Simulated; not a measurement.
`[SiH3]NBS` + `C/C(Cl)=C/F` → `F/C=C(\Cl)BS` + `CN[SiH3]`  (formal exchange of groups at a B–N bond)

Calculated with an electronic-structure code (gas phase, PBE0-D4/def2-TZVP geometries, no zero-point term in ΔE). CCSD(T)/CBS adds triple-zeta CCSD(T) − MP2 to the extrapolated MP2 energy (def2 sets, frozen cores). This one scheme is used for every species. Double bonds are as drawn, so ΔE can hold a change between cis and trans. Functionals use def2-TZVPP. B3LYP here is the variant with VWN-RPA as its local correlation; programs differ in this. One conformer a species, not always the lowest.

```tsv
level	ΔE (kcal/mol)	difference from CCSD(T)/CBS
PBE-D4	28.9	-2.5
r2SCAN-D4	30.4	-1.0
PBE0-D4	30.2	-1.2
B3LYP-D4	30.0	-1.4
ωB97X-V	30.8	-0.6
ωB97M-V	31.1	-0.3
B2PLYP	31.0	-0.4
PBE	29.3	-2.1
r2SCAN	30.4	-1.0
PBE0	30.5	-0.9
B3LYP	30.6	-0.8
HF/def2-TZVPP	32.3	0.9
MP2/def2-TZVPP	31.6	0.2
SCS-MP2/def2-TZVPP	31.5	0.1
CCSD/def2-TZVPP	31.8	0.4
CCSD(T)/def2-TZVPP	31.4	0.0
HF/def2-QZVPP	32.4	1.0
MP2/def2-QZVPP	31.6	0.2
SCS-MP2/def2-QZVPP	31.6	0.2
HF/CBS(def2)	32.4	1.0
MP2/CBS(def2)	31.7	0.3
CCSD/CBS(def2)	31.9	0.5
CCSD(T)/CBS	31.4	0
```

Largest T1 diagnostic among the species: 0.014.

From PBE to PBE0 (25 % exact exchange), in def2-TZVPP and without D4, ΔE moves by +1.2 kcal/mol. In def2-TZVPP, CCSD(T) changes the Hartree–Fock value by −1.0 kcal/mol (the triples alone add −0.5 kcal/mol) and MP2 changes it by −0.7 kcal/mol.

CCSD(T)/CBS has its own doubt, a few kJ/mol and more with outer-core shells, so smaller differences from it don't rank the levels.

Wall-clock times of runs on species here (9 to 10 atoms): PBE-D4/def2-TZVPP single point (4 runs), 2.6 to 4.6 s each on 2 to 4 threads; wB97X-V/def2-TZVPP single point (4 runs), 7.5 to 12 s each on 2 to 4 threads; CCSD(T)/def2-QZVPP single point, 19 s on one NVIDIA H100 GPU, with 2 threads; PBE0-D4/def2-TZVP vibrational analysis (2 runs), 2.8 to 2.9 min each on 2 threads. They ran on AMD EPYC 7R13 or Arm Neoverse V1 (where recorded). Some hosts and some GPUs were shared, and the program was a development build.
